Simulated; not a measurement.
Rg, configuration [Rn] 5f14 6d10 7s1 (a chosen configuration; the ground configuration is not known). Method: Dirac Kohn-Sham, Wu-Cohen GGA, spin-unpolarised, spherical densities, point nucleus; computed with a radial shooting solver on a logarithmic mesh with Libxc functionals.

Normalised radial functions P(r) = r R(r) (large component), r in bohr:

r           6p1/2
0.001012   0.0446
0.001404   0.0563
0.001934   0.0711
0.002685   0.0910
0.003697   0.1162
0.005132   0.1489
0.007068   0.1866
0.009811   0.2267
0.01351    0.2550
0.01861    0.2496
0.02583    0.1754
0.03557    0.0127
0.04938   -0.2123
0.068     -0.3487
0.0944    -0.1993
0.13       0.2244
0.1805     0.4767
0.2485     0.0579
0.345     -0.6130
0.4751    -0.4244
0.6595     0.6065
0.9083     1.1975
1.261      0.8976
1.736      0.3629
2.41       0.0766
3.319      0.0082
4.608      0.0003
6.346      0.0000
8.809      0.0000
12.13      0.0000

6p1/2: eigenvalue -88.368 eV, 4 radial nodes at r = 0.0363, 0.111, 0.255, 0.550 bohr, <r> = 1.02 bohr, 90 % of the charge inside 1.45 bohr.

The run behind this took 0.28 s (wall time) on one thread (processor not recorded).
